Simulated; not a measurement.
`FC(F)[SiH3]` + `CN[SiH2]F` → `CN([SiH3])[SiH2]F` + `FCF`  (ligand exchange at the Si–C bond)

Computed with an electronic-structure code on PBE0-D4/def2-TZVP structures; ΔE is electronic, products minus reactants. CCSD(T)/CBS is the MP2 limit (def2-TZVPP, def2-QZVPP) plus CCSD(T) − MP2 in def2-TZVPP, frozen cores. This one scheme is used for every species. DFT in def2-TZVPP. B3LYP here is the variant with VWN-RPA as its local correlation; programs differ in this. Each species was taken in one conformer, which may not be the lowest.

CCSD(T)/CBS gives -85.6 kJ/mol.

(1) Another level gave -80.9 kJ/mol. Which?
A. CCSD/def2-TZVPP
B. PBE-D4/def2-TZVPP
C. MP2/def2-TZVPP
D. B3LYP-D4/def2-TZVPP

Largest T1 diagnostic among the species: 0.012.

Results:

(1) D. B3LYP-D4 -80.9, PBE-D4 -71.7, CCSD/def2-TZVPP -88.0, MP2/def2-TZVPP -94.7 kJ/mol.

From PBE to PBE0 (25 % exact exchange), in def2-TZVPP and without D4, ΔE moves by −8.0 kJ/mol. The D4 term adds −8.4 kJ/mol with B3LYP and −4.7 kJ/mol with PBE0; it sums over pairs of atoms, weighted by their polarisabilities, and B3LYP, whose exchange is more repulsive, gets the larger term.

CCSD(T)/CBS has its own doubt, a few kJ/mol and more with outer-core shells, so smaller differences from it don't rank the levels.

Wall-clock times of runs on species here (5 to 13 atoms): PBE-D4/def2-TZVPP single point (4 runs), 0.5 to 3.2 s each on 2 to 4 threads; PBE0-D4/def2-TZVP vibrational analysis (3 runs), 7 s to 3.2 min each on 2 threads. They ran on various AMD EPYC and Intel Xeon processors (where recorded). Some hosts were shared, so the times are rough. The program was a development build.
